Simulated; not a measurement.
**Interaction energy ladder**

The pair of F⁻ (SMILES [F-], atom 1) and C$_{2}$H$_{4}$O (SMILES CC=O, atoms 2–8), both closed shells, in one local arrangement (a lower one may exist), relaxed at PBE0-D4/def2-TZVPD:

```tsv
atom	x (Å)	y (Å)	z (Å)
F1	-0.1393	-0.0900	-1.7901
C2	0.5481	0.3189	0.4658
C3	-0.6171	-0.3379	-0.2815
O4	-1.7733	0.1007	-0.0626
H5	0.4352	0.1229	1.5385
H6	0.5037	1.3992	0.3023
H7	1.5180	-0.0621	0.1298
H8	-0.4755	-1.4520	-0.3024
```

Computed with an electronic-structure code (basis: def2-TZVPPD, with def2-QZVPPD for the basis limit); correlated methods freeze the cores. B3LYP uses VWN-RPA correlation. Extrapolation: Hartree–Fock as exp(−7.88 √X), correlation as X^−2.97. Interaction energies count from these two fragments, frozen as in the pair, with the counterpoise correction; negative means bound.

Question: What is the interaction energy by CCSD(T) at an estimated basis limit (MP2 extrapolated from triple and quadruple zeta, plus CCSD(T) − MP2 in triple zeta)? (Judge from chemistry; the value comes from the calculation.)

Answer: Computed: -36.64 kcal/mol. Hartree–Fock alone gives -36.94 kcal/mol at the basis limit. It counts from the two fragments frozen as in the pair.

The same quantity by other methods in triple zeta, and each one's difference from that estimate:
```json
{"method": "PBE-D4", "E_int (kcal/mol)": "-39.09", "difference": "-2.45"}
{"method": "revPBE-D4", "E_int (kcal/mol)": "-37.10", "difference": "-0.46"}
{"method": "BLYP-D4", "E_int (kcal/mol)": "-34.39", "difference": "2.25"}
{"method": "r2SCAN-D4", "E_int (kcal/mol)": "-42.86", "difference": "-6.22"}
{"method": "B97M-V", "E_int (kcal/mol)": "-41.46", "difference": "-4.82"}
{"method": "PBE0-D4", "E_int (kcal/mol)": "-41.86", "difference": "-5.22"}
{"method": "B3LYP-D4", "E_int (kcal/mol)": "-37.61", "difference": "-0.98"}
{"method": "HSE06-D4", "E_int (kcal/mol)": "-41.92", "difference": "-5.28"}
{"method": "wB97X-V", "E_int (kcal/mol)": "-39.18", "difference": "-2.55"}
{"method": "wB97M-V", "E_int (kcal/mol)": "-39.04", "difference": "-2.40"}
{"method": "B2PLYP", "E_int (kcal/mol)": "-35.13", "difference": "1.51"}
{"method": "HF", "E_int (kcal/mol)": "-36.58", "difference": "0.06"}
{"method": "MP2", "E_int (kcal/mol)": "-33.67", "difference": "2.97"}
{"method": "CCSD", "E_int (kcal/mol)": "-34.25", "difference": "2.39"}
{"method": "CCSD(T)", "E_int (kcal/mol)": "-33.93", "difference": "2.71"}
```
Differences are method less estimate.

Question: Which atoms make the shortest contact between the fragments?

Answer: F1 and C3, 1.60 Å apart.

Energy to bend the free fragments (PBE0-D4 minima) into their shapes in the pair, CCSD(T)/def2-TZVPPD: C$_{2}$H$_{4}$O 15.43 kcal/mol. This must be added to the interaction energy to get the binding energy from relaxed fragments.

Basis-set superposition shift (counterpoise-corrected less uncorrected): CCSD(T) 2.33; MP2 2.33; HF 0.08; PBE0-D4 0.12; wB97M-V 0.10 kcal/mol.

The T1 diagnostic stays at or below 0.023. The restricted Hartree–Fock reference is unstable towards an unrestricted one at one or more of these structures.

For scale, one of the runs: CCSD(T)/def2-TZVPPD, 222 basis functions, launched by `dft run in.yaml --threads 4 --pin off --events-out ev --progress --plain --max-ram 9574MiB`. Hardware: 4 CPU threads of an Intel Xeon Platinum 8488C, shared host. Wall time 40 s; peak host memory 3.8 GiB.
